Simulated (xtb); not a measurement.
C₄H₈BN, SMILES CB1C=N[C@H]1C. All values are semi-empirical tight-binding results from xtb (GFN2-xTB unless named), good for trends rather than for accurate numbers. The structure is a stationary point at GFN2-xTB. The structure was generated by enumeration; whether it is a known compound was not checked.

Optimised geometry:

Bonded distances (Å): C1–B2 1.576, C1–H7 1.087, C1–H8 1.088, C1–H9 1.090, B2–C3 1.514, B2–C5 1.592, C3–N4 1.295, C3–H10 1.077, N4–C5 1.471, C5–C6 1.517, C5–H11 1.090, C6–H12 1.088, C6–H13 1.087, C6–H14 1.088. Angles (°): B2–C1–H7 112.9, B2–C1–H8 112.7, B2–C1–H9 109.2, H7–C1–H8 108.2, H7–C1–H9 107.0, H8–C1–H9 106.5, C1–B2–C3 130.2, C1–B2–C5 129.9, C3–B2–C5 86.4, B2–C3–N4 85.9, B2–C3–H10 147.0, N4–C3–H10 122.8, C3–N4–C5 100.3, B2–C5–N4 77.5, B2–C5–C6 122.9, B2–C5–H11 117.6, N4–C5–C6 115.2, N4–C5–H11 108.0, C6–C5–H11 110.4, C5–C6–H12 110.0, C5–C6–H13 110.5, C5–C6–H14 110.4, H12–C6–H13 108.9, H12–C6–H14 108.7, H13–C6–H14 108.4.
Charge 0, spin multiplicity 1.

The geometry has at least one imaginary mode, so it is a saddle point at that level.

Question: Estimate the properties. (An estimate is asked for; the answer gives what the named calculation found.)

Answer: 
| Property | Result |
|---|---|
| orbital gap | 2.83 eV |
| dipole moment | 1.44 D |
| static polarisability (D4 model) | 63.3 bohr³ |
| solvation energy, GFN2-xTB/ALPB(water) | -2.6 kcal/mol |
| solvation energy, GFN2-xTB/ALPB(benzene) | -5.5 kcal/mol |

Question: Give the IR lines (harmonic; lines under 4 % of the strongest left out, lines within 3 cm⁻¹ merged). (Estimate from the structure and the level; the computed values follow.)

Answer: ν (cm⁻¹): 201 (w), 354 (w), 515 (m), 721 (s), 831 (s), 850 (m), 854 (w), 883 (m), 967 (s), 1050 (m), 1073 (m), 1087 (m), 1130 (m), 1201 (m), 1299 (m), 1331 (m), 1386 (w), 1399 (w), 1485 (w), 1490 (w), 1548 (vs), 2965 (s), 3008 (m), 3023 (m), 3027 (m), 3032 (s), 3038 (s), 3101 (s) (against the strongest line: vs over 80 %, s over 45 %, m over 15 %, w over 4 %, vw less). 1 imaginary mode(s) remain.

Question: Give the atomic charges and the Wiberg bond orders between heavy atoms. (Estimate from the structure and the level; the computed values follow.)

Answer: charges (e) C1 -0.19, B2 0.23, C3 -0.01, N4 -0.21, C5 -0.02, C6 -0.11, H7 0.04, H8 0.04, H9 0.05, H10 0.03, H11 0.03, H12 0.04, H13 0.04, H14 0.04. Bond orders C1–B2 1.01, B2–C3 1.07, C3–N4 1.76, B2–C5 0.94, N4–C5 0.99, C5–C6 1.01.
